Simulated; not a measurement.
A set of 12 reactions (substitution), with CCSD(T)/CBS values in kJ/mol:

| reaction | ΔE |
| --- | --- |
| `F/C(=C/C(F)F)C(F)F` + `O[SiH3]` → `FC(F)O[SiH3]` + `F/C=C/C(F)F` | -15.7 |
| `CNC(C)N` + `OC[SeH]` → `COC[SeH]` + `CC(N)N` | 7.9 |
| `CO[Si](O)(Cl)Cl` + `BNCO` → `BNCOC` + `O[Si](O)(Cl)Cl` | -2.7 |
| `C=C(O)C#N` + NH₃ → `C=C(N)O` + `C#N` | 16.1 |
| `CCC(C)CC(C)C` + H–F → `CC(C)CF` + `CCCC` | 45.3 |
| `FCO[SiH2][SeH]` + HI → `FCI` + `O[SiH2][SeH]` | 0.4 |
| `CC(C)(C)OC(C)(C)C` + `NN` → `CC(C)(C)NN` + `CC(C)(C)O` | -44.6 |
| `C=NCO[SiH3]` + H–F → `C=NCF` + `O[SiH3]` | -1.6 |
| `CN(C)B(F)F` + `[SH][Ge][Cl]` → `C[S][Ge][Cl]` + `CNB(F)F` | -16.5 |
| `NC1(F)C=C1` + HBr → `FC1(Br)C=C1` + NH₃ | 9.5 |
| `NC[TeH]` + H₂S → `SC[TeH]` + NH₃ | -29.4 |
| `C[N](C)[AlH][SH]` + `OB(Cl)Cl` → `COB(Cl)Cl` + `C[NH][AlH][SH]` | 21.8 |

Computed with an electronic-structure code on PBE0-D4/def2-TZVP structures; ΔE is electronic, products minus reactants. CBS: MP2 limit from def2 TZ/QZ plus the TZ coupled-cluster correction, frozen cores. This one scheme is used for every species. Double bonds are as drawn, so ΔE can hold a change between cis and trans. DFT in def2-TZVPP. B3LYP here is the variant with VWN-RPA as its local correlation; programs differ in this. def2 core potentials past Kr. For Br, Ge, I, Se, Te outer-core shells are correlated without core-valence functions, which leaves a few kJ/mol of doubt a bond. Scalar relativity is left out up to krypton. One conformer a species, not always the lowest.

Q: Give the mean, mean absolute and largest difference (level minus CCSD(T)/CBS, kJ/mol) for: PBE-D4, r2SCAN-D4, PBE0-D4, B3LYP-D4, ωB97M-V, B2PLYP, PBE, r2SCAN, PBE0, HF/def2-TZVPP, MP2/def2-TZVPP, SCS-MP2/def2-QZVPP, HF/CBS(def2), MP2/CBS(def2). (Estimate.)

A: Computed: 
| level | mean | mean absolute | largest |
| --- | --- | --- | --- |
| PBE-D4 | -1.8 | 3.3 | -15.9 |
| r2SCAN-D4 | -2.9 | 4.0 | -19.4 |
| PBE0-D4 | -0.9 | 2.9 | -11.8 |
| B3LYP-D4 | -1.8 | 4.7 | -21.1 |
| ωB97M-V | -1.0 | 4.7 | -13.9 |
| B2PLYP | -3.4 | 4.8 | -24.7 |
| PBE | -4.4 | 5.9 | -29.8 |
| r2SCAN | -4.0 | 4.9 | -24.6 |
| PBE0 | -3.3 | 5.2 | -24.4 |
| HF/def2-TZVPP | -6.2 | 14.4 | -50.1 |
| MP2/def2-TZVPP | 0.9 | 2.4 | 9.0 |
| SCS-MP2/def2-QZVPP | -1.0 | 1.2 | -3.4 |
| HF/CBS(def2) | -6.1 | 14.2 | -49.6 |
| MP2/CBS(def2) | -0.1 | 4.4 | 13.0 |

The largest T1 diagnostic in the set is 0.014, for `C#N` (customary mark 0.02).

CCSD(T)/CBS is a level of theory with its own doubt, and the functionals carry their triple-zeta basis error, so these figures describe this set and don't rank the functionals.

Wall-clock times of runs on species here (2 to 27 atoms): PBE-D4/def2-TZVPP single point (44 runs), 0.2 to 14 s each on 2 to 6 threads, plus one NVIDIA H100 GPU for 5 of the runs; r2SCAN-D4/def2-TZVPP single point (44 runs), 0.45 to 13 s each on 2 to 6 threads, plus one NVIDIA H100 GPU for 5 of the runs; MP2/def2-QZVPP single point (35 runs), 2.8 to 50 s each on 2 to 6 threads, plus one NVIDIA H100 GPU for 6 of the runs; PBE0-D4/def2-TZVP vibrational analysis (34 runs), 1.2 s to 5.3 min each on 2 to 4 threads, plus one NVIDIA H100 GPU for one of the runs. They ran on various AMD EPYC, Arm Neoverse and Intel Xeon processors (where recorded). Some hosts and some GPUs were shared with other jobs. The program was a development build.
